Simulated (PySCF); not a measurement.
CLi6, SMILES [Li][C]([Li])([Li])([Li])(->[Li])->[Li].

Geometry: B3LYP-D3(BJ)/def2-TZVP.

Level of theory: PySCF with TDDFT-M06-2X/def2-SVPD.

Vertical excitations; the highest root listed may be one member of a degenerate set.  State labels are in the subgroup D2h.

| state | symmetry | energy (eV) | λ (nm) | f | main pairs |
|---|---|---|---|---|---|
| S1 | B3u | 1.35 | 916 | 0.432 | HOMO→LUMO (degenerate set) |
| S2 | B1u | 1.35 | 916 | 0.432 | HOMO→LUMO+1 (degenerate set) |
| S3 | B2u | 1.35 | 916 | 0.432 | HOMO→LUMO+2 (degenerate set) |
| S4 | B3g | 1.44 | 861 | 0.000 | HOMO→LUMO+5 (degenerate set) |
| S5 | B2g | 1.44 | 861 | 0.000 | HOMO→LUMO+4 (degenerate set) |
| S6 | B1g | 1.44 | 861 | 0.000 | HOMO→LUMO+3 (degenerate set) |
| S7 | Ag | 1.97 | 631 | 0.000 | HOMO→LUMO+6 (degenerate set) |
| S8 | Ag | 1.97 | 631 | 0.000 | HOMO→LUMO+7 (degenerate set) |
| S9 | Ag | 2.92 | 425 | 0.000 | HOMO−3→LUMO+1, HOMO−2→LUMO+2 (degenerate set) |
| S10 | Ag | 2.92 | 425 | 0.000 | HOMO−1→LUMO, HOMO−2→LUMO+2, HOMO−3→LUMO+1 (degenerate set) |
| T1 | B3u | 0.38 | 3266 | 0 | HOMO→LUMO (degenerate set) |
| T2 | B1u | 0.38 | 3266 | 0 | HOMO→LUMO+1 (degenerate set) |
| T3 | B2u | 0.38 | 3266 | 0 | HOMO→LUMO+2 (degenerate set) |
| T4 | B3g | 0.85 | 1457 | 0 | HOMO→LUMO+5 94 % |
Triplets are in the Tamm–Dancoff approximation, which puts them higher than full response would, so one can lie above its singlet here.
